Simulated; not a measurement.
One geometry of C2H6FInO (`C[O][In]([CH3])[F]`), several functionals.

```yaml
crystal:
  periodic: [false, false, false]
  atoms:
    - {symbol: C, position_ang: [-1.385525, 1.968762, -0.173887]}
    - {symbol: O, position_ang: [-1.132481, 0.689187, 0.357498]}
    - {symbol: In, position_ang: [0.467476, -0.353584, -0.108241]}
    - {symbol: C, position_ang: [1.156815, -2.265150, 0.482855]}
    - {symbol: F, position_ang: [1.492313, 0.752351, -1.367873]}
    - {symbol: H, position_ang: [-0.607487, 2.315764, -0.863126]}
    - {symbol: H, position_ang: [-1.466355, 2.698198, 0.640869]}
    - {symbol: H, position_ang: [-2.339338, 1.962650, -0.714843]}
    - {symbol: H, position_ang: [1.201128, -2.315697, 1.569988]}
    - {symbol: H, position_ang: [2.146282, -2.427270, 0.059517]}
    - {symbol: H, position_ang: [0.467183, -3.025202, 0.117243]}
basis:
  gaussian: {orbitals: def2-TZVPP}
hamiltonian: {xc: {name: CAM-B3LYP}, dispersion: d4}
output: {orbitals: {seedname: orbitals}}
```

```sh
$ dft run in.yaml --threads 4 --pin off --events-out ev --progress --plain --max-ram 10444MiB
```

Output, abridged:

```
Functional definition: CAM-B3LYP
1486 factors; their error is unknown
379 factors; integrals over basis functions are off by at most 9.2e-6 eV
mean field evaluation 1: about -12099.5094 eV, gradient 7.8e1 eV
mean field evaluation 2: about -12088.2901 eV, gradient 1.1e2 eV
mean field evaluation 4: about -12110.5479 eV, gradient 4.7e0 eV
mean field evaluation 8: about -12110.5851 eV, gradient 1.4e-1 eV
mean field evaluation 16: about -12110.6158 eV, gradient 2.7e-4 eV
mean field -12110.61583139 eV, -445.0569229332 hartree, gradient 4.0e-5 eV, S^2 0.000000; 0 other end points of the search recorded, 0 dependent functions left out
reference -12110.61599411 eV, -445.0569289131 hartree; 28, 28 occupied and 230, 230 virtual orbitals, 1486 factors
Total energy: -12110.77367492 eV, -445.0627235762 hartree
```

It took 3.6 s on 4 threads of an Arm Neoverse V2 on a shared host, with 0.73 GiB of host memory at the peak.

The same input with `hamiltonian: {xc: {name: wB97X-V}}` (abridged; 7.5 s):

```
Functional definition: wB97X-V
mean field evaluation 16: about -12110.8793 eV, gradient 3.1e-5 eV
mean field -12110.87929271 eV, -445.0666049583 hartree, gradient 3.1e-5 eV, S^2 0.000000
Total energy: -12110.87928955 eV, -445.0666048422 hartree
```

The same input with `hamiltonian: {xc: {name: BLYP}, dispersion: d4}` (abridged; 2.3 s):

```
Functional definition: BLYP
mean field evaluation 16: about -12110.8028 eV, gradient 1.4e-3 eV
mean field -12110.80275807 eV, -445.0637923621 hartree, gradient 8.5e-5 eV, S^2 0.000000
Total energy: -12111.19646425 eV, -445.0782607972 hartree
```

With the line `hamiltonian: {xc: {name: revPBE}, dispersion: d4}` (abridged; 2 s):

```
Functional definition: revPBE
mean field evaluation 16: about -12112.7801 eV, gradient 1.1e-3 eV
mean field -12112.78006237 eV, -445.1364569548 hartree, gradient 5.6e-5 eV, S^2 0.000000
Total energy: -12113.31075455 eV, -445.1559595327 hartree
```

Changing it to `hamiltonian: {xc: {name: LC-wPBE}}` (abridged; 2.4 s):

```
Functional definition: LC-wPBE
mean field evaluation 16: about -12110.5940 eV, gradient 5.3e-5 eV
mean field -12110.59400464 eV, -445.0561208149 hartree, gradient 5.3e-5 eV, S^2 0.000000
Total energy: -12110.59400465 eV, -445.0561208153 hartree
```

Changing it to `hamiltonian: {xc: {name: wB97M-V}}` and forces (abridged; 11 s):

```
Functional definition: wB97M-V
mean field evaluation 16: about -12109.6285 eV, gradient 4.2e-5 eV
mean field -12109.62852263 eV, -445.0206400057 hartree, gradient 4.2e-5 eV, S^2 0.000000
Total energy: -12109.62860174 eV, -445.0206429129 hartree
Atom 0 force    -0.091763     0.313369    -0.110375 eV/Å
Atom 1 force     0.078674    -0.244670     0.082322 eV/Å
Atom 2 force    -0.005104    -0.028678     0.018404 eV/Å
Atom 3 force    -0.012308     0.017926    -0.000607 eV/Å
Atom 4 force    -0.001012     0.008897    -0.004302 eV/Å
Atom 5 force    -0.056819    -0.034670     0.055257 eV/Å
Atom 6 force     0.005807    -0.063699    -0.083041 eV/Å
Atom 7 force     0.091454     0.008467     0.050053 eV/Å
Atom 8 force     0.003426    -0.019151    -0.096706 eV/Å
Atom 9 force    -0.085848    -0.006378     0.046837 eV/Å
Atom 10 force     0.073492     0.048586     0.042157 eV/Å
Dipole moment:     0.014201    -0.540405     0.282831 e Å
```
